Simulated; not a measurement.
Valence configurations of Am+ (all share [Rn]). Calculated with a radial shooting solver on a logarithmic mesh with Libxc functionals: Dirac Kohn-Sham, BLYP, spin-unpolarised, spherical densities, finite nucleus; open shells fill j = l - 1/2 first; Fermi nuclear charge, rms radius 5.9048 fm. Energies are relative to 5f7 7s1; eigenvalues in eV.

valence          E (eV)  e(5f5/2)  e(5f7/2)  e(6d3/2)  e(7p1/2)  e(7s1/2)
5f7 7s1           0.000    -8.838    -7.695         -         -    -9.045
5f6 7s2           0.312   -13.599         -         -         -   -10.255
5f7 6d0.5 7s0.5   1.052    -8.257    -7.118    -6.621         -    -8.779
5f7 7s0.5 7p0.5   1.624    -9.346    -8.201         -    -6.092    -9.364
5f6 6d1 7s1       1.742   -12.128         -    -8.054         -    -9.641
5f6 7s1.5 7p0.5   2.133   -14.101         -         -    -6.880   -10.550
5f7 6d1           2.156    -7.725    -6.591    -6.278         -         -
5f7 6d0.5 7p0.5   2.638    -8.757    -7.617    -7.016    -5.906         -
5f8               2.690    -5.176    -4.132         -         -         -
5f7 7p1           3.273    -9.843    -8.696         -    -6.344         -

NIST lists [Rn] 5f7 7s1 as the ground configuration; this level of theory agrees among the configurations tried. The energies are those of spherical spin-averaged densities, not of single terms.

Timing: 10 timed runs behind this took 0.19 to 0.22 s of wall time each (median 0.21 s), on one thread (processor not recorded).
